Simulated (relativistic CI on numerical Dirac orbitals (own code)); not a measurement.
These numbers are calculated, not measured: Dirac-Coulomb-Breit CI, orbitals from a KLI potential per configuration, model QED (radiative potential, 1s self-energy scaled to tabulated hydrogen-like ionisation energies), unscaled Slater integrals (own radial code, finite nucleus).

Configuration list (outside the closed core [Ar] 3d10): 4s²4p⁶4d², 4s²4p⁶4d4f, 4s²4p⁵4d³, 4s²4p⁵4d²4f, 4s4p⁶4d³, 4s4p⁶4d²4f, 4s²4p⁶4f5s, 4s²4p⁶4d5s, 4s²4p⁶4d5p, 4s²4p⁶4d5d, 4s²4p⁵4d²5s, 4s²4p⁶4d5f, 4s²4p⁶4d5g, 4s²4p⁶5s5p, 4s4p⁶4d²5s, 4s²4p⁶4d6s, 4s²4p⁶4d6d, 4s²4p⁶4d6g, 4s²4p⁶4f², 4s²4p⁵4f³, 4s4p⁶4f³, 4p⁶4d⁴, 4p⁵4d⁵, 4p⁵4d⁴4f, 4s²4p⁶4f5p, 4s²4p⁵4f²5p, 4s4p⁶4f²5p, 4s²4p⁶5s², 4s²4p⁵4f5s², 4s4p⁶4f5s², 4s²4p⁶5p², 4s²4p⁵4f5p², 4s4p⁶4f5p², 4p⁶4d³5s, 4p⁵4d⁴5s, 4p⁵4d³4f5s, 4s4p⁶4d5s², 4s4p⁵4d4f5s², 4p⁶4d4f5s². Double excitations out of closed p, d and f shells are left out; levels of such configurations are missing from the list, as are those of other unlisted configurations, and high levels can miss mixing partners. These lack a partner that the ground configuration has and come out too high: 4s²4p⁵4d²5s, 4s4p⁶4d²5s.

At this charge energies of transitions that change n are usually good to better than 1 %, and those within a shell (Δn = 0) to a few per cent.

Outline of the computed level scheme of Lr LXVI. Lowest level of each configuration: 4s²4p⁶4d² ³F2 at 0.000 eV; 4s²4p⁵4d³ ³D°2 at 273.193 eV; 4s²4p⁶4d4f ³H°4 at 422.483 eV.

Some strong electric-dipole decays among the lowest 45 levels: 4s²4p⁶4d4f ³G°3 → 4s²4p⁶4d² ³F2 (6.8e+12 s⁻¹); 4s²4p⁶4d4f ³D°1 → 4s²4p⁶4d² ³P0 (5.5e+12 s⁻¹); 4s²4p⁶4d4f ³F°2 → 4s²4p⁶4d² ³F2 (4.4e+12 s⁻¹); 4s²4p⁵4d³ ³D°1 → 4s²4p⁶4d² ³F2 (3.1e+12 s⁻¹); 4s²4p⁶4d4f ³F°3 → 4s²4p⁶4d² ³F2 (9.3e+11 s⁻¹); 4s²4p⁶4d4f ³D°1 → 4s²4p⁶4d² ³F2 (8.6e+11 s⁻¹); 4s²4p⁵4d³ ³G°3 → 4s²4p⁶4d² ³F2 (5.7e+11 s⁻¹); 4s²4p⁵4d³ ³D°1 → 4s²4p⁶4d² ³P0 (5.4e+11 s⁻¹).

LS names give the leading component of a level, which can be under half, so a name can repeat, a term be missing and a line seem to break the LS rules.

Time and hardware: the run behind this took 17 s of wall time on one thread of Intel Xeon Platinum 8488C (Sapphire Rapids). The host was shared with other jobs, which can slow a run.
